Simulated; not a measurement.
Reactions of CH₇BOSi, SMILES `COB[SiH3]`.

Program: an electronic-structure code. Geometries: PBE0-D4/def2-TZVP. ΔE: electronic, gas phase. CBS: MP2 limit from def2 TZ/QZ plus the TZ coupled-cluster correction, frozen cores. This one scheme is used for every species. DFT in def2-TZVPP. Elements past krypton have def2 core potentials. For Sn outer-core shells are correlated without core-valence functions, which leaves a few kJ/mol of doubt a bond. One conformer a species, not always the lowest.

```
                                                               reaction  PBE0-D4 (eV)  B2PLYP (eV)  CCSD/CBS(def2) (eV)
                      `COB[SiH3]` + `[SiH3]S` → `CS[SiH3]` + `OB[SiH3]`         -0.36        -0.31                -0.35
                       `COB[SiH3]` + `N=C=CN` → `N=C=CNB[SiH3]` + CH₃OH         -0.16        -0.10                -0.11
                                      `COB[SiH3]` + H₂S → `COBS` + SiH₄         -0.97        -1.02                -0.97
      `COB[SiH3]` + `O[Si](Cl)(Cl)Cl` → `[SiH3]O[Si](Cl)(Cl)Cl` + `BOC`         -1.15        -1.33                -1.35
         `COB[SiH3]` + `[NH2][AlH][OH]` → `[OH][AlH][NH][SiH3]` + `BOC`         -0.65        -0.77                -0.77
                    `COB[SiH3]` + dimethylamine → `CN(C)[SiH3]` + `BOC`         -0.56        -0.67                -0.67
                   `COB[SiH3]` + `C[SiH2]O` → `C[SiH2]OB[SiH3]` + CH₃OH          0.12         0.15                 0.12
                                 `COB[SiH3]` + H₂O → `OB[SiH3]` + CH₃OH          0.10         0.10                 0.13
`COB[SiH3]` + `C[SiH2][SnH2][SH]` → `C[SiH2]B[SiH3]` + `C[O][SnH2][SH]`          1.90         1.88                 1.81
                `COB[SiH3]` + `N[SiH](N)S` → `CN[SiH](N)S` + `OB[SiH3]`         -0.09        -0.04                -0.07
```

Task: Give the CCSD(T)/CBS values in the same order. (Best estimate.)

Result: Computed: -0.36, -0.13, -0.98, -1.31, -0.76, -0.67, 0.13, 0.14, 1.82, -0.07 eV.

Largest T1 diagnostic: 0.016, for `N=C=CNB[SiH3]`.

Wall times of runs on species here (3 to 14 atoms): PBE0-D4/def2-TZVPP single point (25 runs), 0.2 to 6 s each on 2 to 4 threads, plus one NVIDIA H100 GPU for one of the runs; PBE0-D4/def2-TZVP vibrational analysis (19 runs), 0.8 s to 3.1 min each on 2 to 4 threads. They ran on various AMD EPYC, Arm Neoverse and Intel Xeon processors (where recorded). Some hosts and some GPUs were shared, so the times are rough. The program was a development build.
